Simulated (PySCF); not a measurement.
# A survey of $^{33}$S NMR shifts

- geometry: GFN2-xTB
- σ from GIAO-PBE0/pcSseg-1
- code: PySCF 2.14.0 with density-fitted response routines
- non-relativistic Hamiltonian, isolated molecule, one conformer, averaged over atoms made equivalent by symmetry, fast rotation or ring inversion

Shieldings were converted by a linear fit to measured shifts: $^{33}$S: δ = 158.28 − 0.937σ (rms 33.3 ppm, 20 shifts vs sulfate, solution or neat liquid). Occasional misses reach two or three times the rms, and more in compound classes unlike the fitted ones.

(1) Give the $^{33}$S shifts of `[SiH3]O[SiH2][Si@@H]1CS[Si@H]1[SiH3]`, `CS[Si@]1([SiH3])[SiH2]O[SiH2][SiH2]1`, `CS[SiH2][Si]1([SiH3])[SiH2]O[SiH2]1`, `[SiH3]O[SiH2][Si@]1([SiH3])[SiH2]CS1`.

(2) Order these by $^{33}$S shift, lowest first.
A. CS[Si@@H]1[SiH2][SiH2][Si@H]1O[SiH3]
B. O[Si@H]1SC[SiH2][Si]1([SiH3])[SiH3]
C. CS[Si@H]1[SiH2][Si@@H](O[SiH3])[SiH2]1

Results:

(1) 
| compound | environment | δ (ppm) |
| --- | --- | --- |
| [SiH3]O[SiH2][Si@@H]1CS[Si@H]1[SiH3] | sulfur bonded to C, Si, in a 4-membered ring | -449 |
| CS[Si@]1([SiH3])[SiH2]O[SiH2][SiH2]1 | sulfur bonded to C, Si | -506 |
| CS[SiH2][Si]1([SiH3])[SiH2]O[SiH2]1 | sulfur bonded to C, Si | -514 |
| [SiH3]O[SiH2][Si@]1([SiH3])[SiH2]CS1 | sulfur bonded to C, Si, in a 4-membered ring | -478 |

(2) A (-537 ppm, sulfur bonded to C, Si), C (-483 ppm, sulfur bonded to C, Si), B (-412 ppm, sulfur bonded to C, Si, in a 5-membered ring).

Run times: 7 timed runs behind this (PBE0/pcSseg-1 NMR shielding; inputs of 20 atoms) needed 93 s to 2.5 min of wall time each (median 2 min), on one thread of Arm Neoverse N1. The hosts were shared with other jobs.
